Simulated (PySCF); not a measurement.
An unknown is described by computed data only.

Formula: C5H11AlN2.

| Property | Result |
| --- | --- |
| Polarisability | 102.0 au [CAM-B3LYP/def2-SVPD] |
| Triplet | lowest triplet excitation (Tamm–Dancoff): 2.66 eV [TDA CAM-B3LYP/def2-SVPD] |
| Rotational structure | rotational constants A, B, C: 2.421, 1.238, 1.180 GHz [PBE0-D3(BJ)/def2-SVP] |
| Dipole | 3.14 D [CAM-B3LYP/def2-SVPD] |
| NMR, other nuclei | isotropic shieldings of nuclei other than C and H, by class: 76 (2 N), 406 (1 Al) ppm [GIAO B3LYP/pcSseg-1 (pcSseg-2 on Al)] |
| 13C NMR | chemical shifts (computed TMS as zero) by class: 167.1 (2 C), 96.2 (1 C), -10.0 (2 C) ppm [GIAO B3LYP/pcSseg-1 (pcSseg-2 on Al)] |
| UV, strongest line | among the 15 lowest singlet transitions: S10 at 6.98 eV (178 nm, f = 0.194) [TDDFT CAM-B3LYP/def2-SVPD] |
| 1H NMR | chemical shifts (computed TMS as zero) by class: 7.23 (2 H), 5.61 (2 H), 4.51 (1 H), -0.83 (6 H) ppm [GIAO B3LYP/pcSseg-1 (pcSseg-2 on Al)] |
| UV, first state | lowest singlet excitation: 4.11 eV (301 nm, f = 0.113) [TDDFT CAM-B3LYP/def2-SVPD] |

The electronic properties come from PySCF, for the isolated species, density fitting. Levels stand in brackets. The structure is a single PBE0-D3(BJ)/def2-SVP conformer in the gas phase; no vibrational or solvent corrections. Each NMR value is the plain mean over a class of atoms that symmetry, rotation or inversion makes alike.

Task: Propose a structure and show how it fits.

Result: 5 carbons fall into 3 classes; from least to most shielded: carbon bonded to C, N and H (167.1 ppm, 2 C), carbon bonded to 2 C and H (96.2 ppm), carbon bonded to Al and 3 H (-10.0 ppm, 2 C). Hydrogen classes from least to most shielded: 2 H on 2 like atoms (carbon bonded to C, N and H) (7.23 ppm), 2 H on 2 like atoms (nitrogen bonded to Al, C and H) (5.61 ppm), 1 H on a carbon bonded to 2 C and H (4.51 ppm), 6 H on 2 like atoms (carbon bonded to Al and 3 H) (-0.83 ppm). The other shieldings belong to: 76 ppm, nitrogen bonded to Al, C and H; 406 ppm, aluminium bonded to 2 C and 2 N. By its constants the optimised geometry is an asymmetric top. Structure: `[CH3][Al]1([CH3])[NH]C=CC=[NH]->1` (AlMe2(nacnacH)). The assignments are read from this structure; whether some other isomer fits the data as well wasn't checked.

Wall time of the runs with 19 atoms in the input: B3LYP/pcSseg-1 Al:pcSseg-2 NMR shielding, 36 s; TDDFT CAM-B3LYP/def2-SVPD, 91 s; PBE0-D3(BJ)/def2-SVP geometry optimisation, 2.5 min. They ran on one thread of AMD EPYC 7R43. The times give a sense of scale, and aren't a controlled comparison. The hosts were shared with other jobs, which can slow a run.
